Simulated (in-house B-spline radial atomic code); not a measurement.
Orbital energies and mean radii along the 77-electron series, configuration 1s2 2s2 2p6 3s2 3p6 3d10 4s2 4p6 4d10 4f14 5s2 5p6 5d3/2(4) 5d5/2(5). The effective charge is n√(-2ε), a non-relativistic measure. Computed with an all-electron radial atomic-structure program (B-spline basis): Dirac-Hartree-Fock, jj configuration that fills j = l - 1/2 first, finite nuclei.

For ions that NIST doesn't list, the configuration is carried over from the isoelectronic series.

| ion | Z | energy of 5d3/2 (Eh) | mean radius of 5d3/2 (bohr) | energy of 4f7/2 (Eh) | mean radius of 4f7/2 (bohr) | energy of 5p1/2 (Eh) | mean radius of 5p1/2 (bohr) | effective charge of 5d3/2 |
| --- | --- | --- | --- | --- | --- | --- | --- | --- |
| Hs31+ | 108 | -38.734 | 0.56579 | -63.969 | 0.26651 | -51.702 | 0.48247 | 44.008 |
| Mt32+ | 109 | -40.708 | 0.55525 | -66.981 | 0.2625 | -54.286 | 0.473 | 45.116 |
| Ds33+ | 110 | ? | ? | ? | ? | ? | ? | ? |
| Rg34+ | 111 | -44.79 | 0.53534 | -73.188 | 0.25486 | -59.675 | 0.45484 | 47.323 |
| Cn35+ | 112 | ? | ? | ? | ? | ? | ? | ? |
| Fl37+ | 114 | -51.247 | 0.50803 | -82.952 | 0.24424 | -68.336 | 0.42934 | 50.62 |
| Mc38+ | 115 | ? | ? | ? | ? | ? | ? | ? |
| Lv39+ | 116 | -55.775 | 0.49133 | -89.762 | 0.23766 | -74.52 | 0.41335 | 52.809 |
| Ts40+ | 117 | -58.106 | 0.48338 | -93.257 | 0.23451 | -77.742 | 0.40563 | 53.901 |
| Og41+ | 118 | -60.483 | 0.47568 | -96.811 | 0.23145 | -81.055 | 0.39808 | 54.992 |

Q: Fill in the row of Ds33+.

A: energy of 5d3/2 (Eh): -42.727; mean radius of 5d3/2 (bohr): 0.54511; energy of 4f7/2 (Eh): -70.054; mean radius of 4f7/2 (bohr): 0.25862; energy of 5p1/2 (Eh): -56.944; mean radius of 5p1/2 (bohr): 0.46379; effective charge of 5d3/2: 46.221.

Q: Fill in the row of Cn35+.

A: energy of 5d3/2 (Eh): -46.897; mean radius of 5d3/2 (bohr): 0.52591; energy of 4f7/2 (Eh): -76.382; mean radius of 4f7/2 (bohr): 0.25121; energy of 5p1/2 (Eh): -62.483; mean radius of 5p1/2 (bohr): 0.44612; effective charge of 5d3/2: 48.424.

Q: Fill in the row of Mc38+.

A: energy of 5d3/2 (Eh): -53.489; mean radius of 5d3/2 (bohr): 0.49954; energy of 4f7/2 (Eh): -86.327; mean radius of 4f7/2 (bohr): 0.2409; energy of 5p1/2 (Eh): -71.386; mean radius of 5p1/2 (bohr): 0.42125; effective charge of 5d3/2: 51.715.

Q: How does the screening of 5d3/2 change?

A: Z less the effective charge goes from 63.99 at Z = 108 to 63.01 at Z = 118.

Run times: 10 timed runs behind this took 0.71 to 1.2 s of wall time each (median 0.92 s), on one thread (processor not recorded).
